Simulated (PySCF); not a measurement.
Excitations are Tamm–Dancoff values on a coarser integration grid. The basis has no diffuse functions, so Rydberg states are missing or too high.

Z-matrix (Å, degrees):
```
C
C 1 1.3760
H 2 1.0926 1 121.87
C 2 1.4232 3 122.70 1 180.00
C 4 1.3661 2 114.79 3 -179.99
H 5 1.0893 4 127.58 2 179.99
H 4 1.0918 5 122.49 6 -0.01
C 1 1.4468 2 128.34 3 0.00
C 8 1.3804 1 129.15 2 -179.99
H 9 1.0916 8 122.86 1 0.02
C 9 1.4189 10 123.84 8 -179.99
C 11 1.3702 9 112.52 10 179.99
H 12 1.0890 11 128.32 9 -179.99
H 11 1.0906 12 123.43 13 0.01
S 12 1.7165 13 119.96 11 -179.99
Se 5 1.8529 6 120.77 4 180.00
```
Charge 0, multiplicity 1.

### Question
Estimate the dipole moment, T1 excitation (TDA) and brightest of the four lowest singlets (TDA) that PBE-D3(BJ)/def2-TZVP // PBE0-D3(BJ)/def2-SVP run with PySCF returns for this input.

### Answer

```yaml
dipole_moment: 0.15 D
T1 excitation (TDA): 2.47 eV
brightest of the four lowest singlets (TDA): 3.88 eV
```
